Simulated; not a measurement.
```yaml
crystal:
  periodic: [false, false, false]
  atoms:
    - {symbol: Sn, position_ang: [0.439881, 0.368304, 0.711812]}
    - {symbol: C, position_ang: [0.165434, -0.089928, 2.825279]}
    - {symbol: C, position_ang: [-1.289551, -0.458212, 3.125831]}
    - {symbol: H, position_ang: [0.504886, 0.784675, 3.421232]}
    - {symbol: H, position_ang: [0.856348, -0.926925, 3.060420]}
    - {symbol: H, position_ang: [-1.429748, -0.756183, 4.188256]}
    - {symbol: H, position_ang: [-1.978419, 0.391957, 2.932950]}
    - {symbol: H, position_ang: [-1.629486, -1.302537, 2.490580]}
    - {symbol: C, position_ang: [2.528729, 0.373202, 0.058769]}
    - {symbol: C, position_ang: [3.439311, 1.208608, 0.963651]}
    - {symbol: H, position_ang: [2.536722, 0.747730, -0.986114]}
    - {symbol: H, position_ang: [2.848408, -0.688613, 0.020612]}
    - {symbol: H, position_ang: [4.495397, 1.189879, 0.617605]}
    - {symbol: H, position_ang: [3.132573, 2.275553, 0.996200]}
    - {symbol: H, position_ang: [3.436748, 0.838696, 2.010473]}
    - {symbol: C, position_ang: [-0.678366, 2.157849, 0.126439]}
    - {symbol: C, position_ang: [-0.431966, 3.348628, 1.056826]}
    - {symbol: H, position_ang: [-1.748370, 1.864812, 0.108789]}
    - {symbol: H, position_ang: [-0.394944, 2.392740, -0.920593]}
    - {symbol: H, position_ang: [-1.019889, 4.241320, 0.751711]}
    - {symbol: H, position_ang: [-0.714308, 3.120867, 2.106219]}
    - {symbol: H, position_ang: [0.634890, 3.657378, 1.068648]}
    - {symbol: O, position_ang: [-0.466069, -1.229277, -0.145844]}
    - {symbol: Si, position_ang: [-0.854463, -1.630294, -1.724485]}
    - {symbol: C, position_ang: [-1.953201, -0.299767, -2.510204]}
    - {symbol: C, position_ang: [-1.787181, -3.270498, -1.663376]}
    - {symbol: C, position_ang: [0.716774, -1.821113, -2.767372]}
    - {symbol: H, position_ang: [-2.272372, -0.593669, -3.532328]}
    - {symbol: H, position_ang: [-1.423369, 0.672160, -2.592967]}
    - {symbol: H, position_ang: [-2.867926, -0.134496, -1.903914]}
    - {symbol: H, position_ang: [-2.708750, -3.173141, -1.053300]}
    - {symbol: H, position_ang: [-2.080934, -3.611210, -2.678100]}
    - {symbol: H, position_ang: [-1.160196, -4.061269, -1.202865]}
    - {symbol: H, position_ang: [1.279912, -0.866145, -2.832099]}
    - {symbol: H, position_ang: [1.393255, -2.581097, -2.324315]}
    - {symbol: H, position_ang: [0.480241, -2.139981, -3.804435]}
basis:
  gaussian: {orbitals: def2-TZVP}
magnetization: {spin_polarized: true, initial_magnetization: 2}
hamiltonian: {xc: pbe0, dispersion: d4}
scf: {omitted_lower_state_checks: [starts]}
output: {orbitals: {seedname: orbitals}}
```

```sh
$ dft run in.yaml --threads 4 --pin off --events-out ev --progress --plain --max-ram 6963MiB
```

(1) Does this run fit into the memory that it is given?

Results:

(1) No. It has 541 basis functions, and the program plans for 10 GiB where 7 GiB are given.

Timing: the PBE0-D4/def2-TZVP single point behind this (36 atoms in its input) lasted 19 s of wall time on 4 threads of Arm Neoverse V1. The host was shared, so the time is rough. The program was a development build.
